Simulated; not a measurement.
Ideal-gas functions of BGeH5Si (`[BH]1[SiH2][GeH2]1`) at 500 K and 1 bar, from a frequency run at PBE0-D4/def2-TZVP.

Molar mass 116.55 g/mol, point group C1 (symmetry number 1), electronic degeneracy 1, moments of inertia 28.443, 180.278, 203.385 u Å². Harmonic wavenumbers (cm⁻¹, unscaled): 103, 305, 389, 446, 472, 521, 543, 690, 709, 788, 849, 887, 968, 2125, 2162, 2206, 2244, 2688.

Use S(trans) = R[1.5 ln M + 2.5 ln T − 1.1517]; rotational temperatures θ = 24.2544 K / I; S(rot) = R[ln(√π/σ · √(T³/θAθBθC)) + 1.5]; for each mode x = 1.438777 ν̃/T, S = R[x/(eˣ − 1) − ln(1 − e⁻ˣ)] and H = RT x/(eˣ − 1); 1 cm⁻¹ = 0.0119627 kJ/mol; R = 8.31446 J/(mol·K).

Q: By hand: the entropy, in J/(mol·K).

A: Translation 178.9. Rotation: θ = 0.8527, 0.1345, 0.1193 K, giving 112.6. Vibration, mode by mode: 18.46, 9.66, 7.80, 6.79, 6.38, 5.68, 5.40, 3.86, 3.69, 3.09, 2.69, 2.47, 2.05, 0.13, 0.12, 0.11, 0.10, 0.03, in all 78.5. Electronic 0.0. Sum 370.0 J/(mol·K).

Q: By hand: H − E and G − E in kJ/mol, counted from the electronic energy.

A: Zero-point energy ½ × 19095 × 0.0119627 = 114.2; thermal vibration 22.4; translation, rotation and pV give 4 RT = 16.6. H − E = 153.2 kJ/mol, and G − E = 153.2 − 500 × 370.0/1000 = -31.8 kJ/mol.

Vibration gives 21 % of the entropy, 18.5 J/(mol·K) of it from the mode under 150 cm⁻¹: soft modes count most, and the harmonic formula is weakest for them. The sum counts one conformer and one mirror image; others add a mixing term.

Wall-clock times of runs on this molecule (8 atoms): PBE0-D4/def2-TZVP relaxation, 31 s; PBE0-D4/def2-TZVP vibrational analysis, 1.7 min. They ran on 2 threads of Arm Neoverse V1. The hosts were shared with other jobs. The program was a development build.
